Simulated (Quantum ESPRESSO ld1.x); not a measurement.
The run below uses ld1.x (Quantum ESPRESSO 7.5).

```
 &input
    zed=19.0,
    iswitch=1,
    rel=2,
    dft='RXC-VWN',
    config='[Ne] 3s2 3p5.75 4s1.25',
    rel_dist='energy',
    verbosity='high',
    lsmall=.true.,
    prefix='ld1',
    max_out_wfc=37,
    file_charge='ld1.rho',
 /
```

Command: `OMP_NUM_THREADS=1 ld1.x < ld1.in > ld1.out`

Output:

```
     Program LD1 v.7.5 starts

     --------------------------- All-electron run ----------------------------

     dirac relativistic calculation

     atomic number is 19.00
     dft =RXC-VWN   lsd =0 sic =0 latt =0  beta=0.20 tr2=1.0E-14
     Exchange-correlation= RXC-VWN
                           (   3   2   0   0   0   0   0)
     mesh =1945 r(mesh) = 100.23937 a.u. xmin = -8.00 dx = 0.00800
     1 Ry =  13.60569312 eV, c = 137.03599908

     n l j   nl                  e(Ry)          e(Ha)          e(eV)
     Spin orbit split results
     1 0 0.5 1S 1( 2.00)    -257.717002080    -128.858501040  -3506.4184429
     2 0 0.5 2S 1( 2.00)     -26.005925216     -13.002962608   -353.8286379
     2 1 0.5 2P 1( 2.00)     -20.862054365     -10.431027182   -283.8427096
     2 1 1.5 2P 1( 4.00)     -20.650561072     -10.325280536   -280.9651968
     3 0 0.5 3S 1( 2.00)      -2.703957889      -1.351978944    -36.7892213
     3 1 0.5 3P 1( 2.00)      -1.510775159      -0.755387580    -20.5551432
     3 1 1.5 3P 1( 3.75)      -1.490409985      -0.745204992    -20.2780609
     4 0 0.5 4S 1( 1.25)      -0.203426403      -0.101713202     -2.7677572
     Averaged results
     1 0     1S 1( 2.00)    -257.717002080    -128.858501040  -3506.4184429
     2 0     2S 1( 2.00)     -26.005925216     -13.002962608   -353.8286379
     2 1     2P 1( 6.00)     -20.721058836     -10.360529418   -281.9243677
     3 0     3S 1( 2.00)      -2.703957889      -1.351978944    -36.7892213
     3 1     3P 1( 5.75)      -1.497198376      -0.748599188    -20.3704217
     4 0     4S 1( 1.25)      -0.203426403      -0.101713202     -2.7677572

     final scf error:  3.1E-16 reached in  32 iterations

     Etot =   -1200.111489 Ry,    -600.055744 Ha,  -16328.348628 eV

     Ekin =    1206.205669 Ry,     603.102835 Ha,   16411.264179 eV
     Encl =   -2857.448885 Ry,   -1428.724443 Ha,  -38877.572650 eV
     Eh   =     513.815660 Ry,     256.907830 Ha,    6990.818191 eV
     Exc  =     -62.683932 Ry,     -31.341966 Ha,    -852.858348 eV

     normalization and overlap integrals

     s(1S/1S) =  1.000000  <r> =   0.0813  <r2> =    0.0089  r(max) =   0.0531
     LC norm =  0.99543363 + SC norm =  0.00456637 =  1.00000000
     s(1S/2S) =  0.000000
     s(1S/3S) = -0.000000
     s(1S/4S) =  0.000000
     s(2S/2S) =  1.000000  <r> =   0.3892  <r2> =    0.1797  r(max) =   0.3184
     LC norm =  0.99925012 + SC norm =  0.00074988 =  1.00000000
     s(2S/3S) =  0.000000
     s(2S/4S) = -0.000000
     s(2P/2P) =  1.000000  <r> =   0.3496  <r2> =    0.1518  r(max) =   0.2607
     LC norm =  0.99926797 + SC norm =  0.00073203 =  1.00000000
     s(2P/3P) =  0.000000
     s(2P/2P) =  1.000000  <r> =   0.3521  <r2> =    0.1538  r(max) =   0.2628
     LC norm =  0.99927411 + SC norm =  0.00072589 =  1.00000000
     s(2P/3P) =  0.000000
     s(3S/3S) =  1.000000  <r> =   1.2639  <r2> =    1.8518  r(max) =   1.0742
     LC norm =  0.99986133 + SC norm =  0.00013867 =  1.00000000
     s(3S/4S) =  0.000000
     s(3P/3P) =  1.000000  <r> =   1.4149  <r2> =    2.3809  r(max) =   1.1452
     LC norm =  0.99988820 + SC norm =  0.00011180 =  1.00000000
     s(3P/3P) =  1.000000  <r> =   1.4236  <r2> =    2.4106  r(max) =   1.1544
     LC norm =  0.99988933 + SC norm =  0.00011067 =  1.00000000
     s(4S/4S) =  1.000000  <r> =   4.6608  <r2> =   25.0557  r(max) =   3.8635
     LC norm =  0.99998794 + SC norm =  0.00001206 =  1.00000000

     LC charge = 18.98406886 + SC charge =  0.01593114 = 19.00000000

     ------------------------ End of All-electron run ------------------------
```

Run on one thread of a shared host, so times are rough (Intel(R) Xeon(R) Processor @ 2.60GHz): 0.59 s of CPU time, 0.61 s wall, 32 iterations on 1945 mesh points.
